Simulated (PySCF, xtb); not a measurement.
C2H2N3, SMILES C1=NC=N[N]1, multiplicity 2.

Geometry: B3LYP-D3(BJ)/def2-SVP. A frequency run showed that this geometry is not a minimum. The isomer is the one that the SMILES or the coordinates give; other isomers of the formula were not compared.

Level of theory: IEF-PCM-M06-2X/def2-SVP in PySCF 2.14.0.

The values are the electrostatic part of the solvation free energy, E(continuum) − E(gas) at the gas-phase geometry, in a cavity of scaled van der Waals radii (PySCF's table); cavitation and dispersion terms are not included. The dipole moment in vacuum is 1.39 D.

Question: Estimate the values in water (ε = 78.36), cyclohexanone (ε = 15.62), ethanol (ε = 24.85). (An estimate is asked for; the answer gives what the named calculation found.)

Answer: 
| solvent | ε | ΔG(elec) (kcal/mol) | dipole (D) |
|---|---|---|---|
| water | 78.36 | -8.3 | 1.71 |
| cyclohexanone | 15.62 | -7.6 | 1.68 |
| ethanol | 24.85 | -7.9 | 1.70 |

For comparison, GFN2-xTB/ALPB(water) (xtb, at the GFN2-xTB geometry, all terms of that model) gives -6.0 kcal/mol.
